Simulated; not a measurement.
`C[B-]1(F)OC(C(F)(F)F)=CC(C(F)(F)F)=[O+]1` and `FC(F)(F)C1=CC(C(F)(F)F)=[O+][Zn-]([Cl])[O]1` differ in one atom or group.

PBE0-D4/def2-TZVP geometries, multiplicity 1.

Scalar relativity is left out up to krypton.

```csv
property,`C[B-]1(F)OC(C(F)(F)F)=CC(C(F)(F)F)=[O+]1`
LUMO energy (B3LYP/def2-TZVPP) / eV,-3.84
HOMO–LUMO gap (B3LYP/def2-TZVPP) / eV,4.75
LUMO energy (PBE/def2-TZVPP) / eV,-4.39
size of the dipole moment (ωB97M-V/def2-TZVPP) / D,2.64
LUMO energy (ωB97M-V/def2-TZVPP) / eV,-1.48
HOMO–LUMO gap (ωB97M-V/def2-TZVPP) / eV,9.46
```

Give the same properties after the change, and the shifts. (Estimate.)

The calculation gave: 
| property | `FC(F)(F)C1=CC(C(F)(F)F)=[O+][Zn-]([Cl])[O]1` | shift |
| --- | --- | --- |
| LUMO energy (B3LYP/def2-TZVPP) / eV | -3.61 | 0.23 |
| HOMO–LUMO gap (B3LYP/def2-TZVPP) / eV | 4.78 | 0.03 |
| LUMO energy (PBE/def2-TZVPP) / eV | -4.18 | 0.21 |
| size of the dipole moment (ωB97M-V/def2-TZVPP) / D | 2.73 | 0.09 |
| LUMO energy (ωB97M-V/def2-TZVPP) / eV | -1.28 | 0.20 |
| HOMO–LUMO gap (ωB97M-V/def2-TZVPP) / eV | 9.45 | -0.01 |

With PBE0 the HOMO rises by 0.17 eV and the LUMO rises by 0.23 eV, so the gap widens by about 0.06 eV. PBE moves the HOMO by 0.28 eV and ωB97M-V by 0.21 eV. Dipoles are sizes alone; their direction can turn.

B3LYP here is the variant with VWN-RPA as its local correlation; programs differ in this.

Wall-clock times of runs on species here (16 to 20 atoms): PBE0-D4/def2-TZVPP single point (2 runs), 2 to 7 s each; wB97M-V/def2-TZVPP single point (2 runs), 3.3 to 6.5 s each; PBE0-D4/def2-TZVP relaxation (2 runs), 41 to 47 s each; PBE0-D4/def2-TZVP vibrational analysis, 98 s. They ran on one NVIDIA H100 GPU, with 11 threads of AMD EPYC 7R13. The hosts were shared, so the times are rough. The program was a development build.
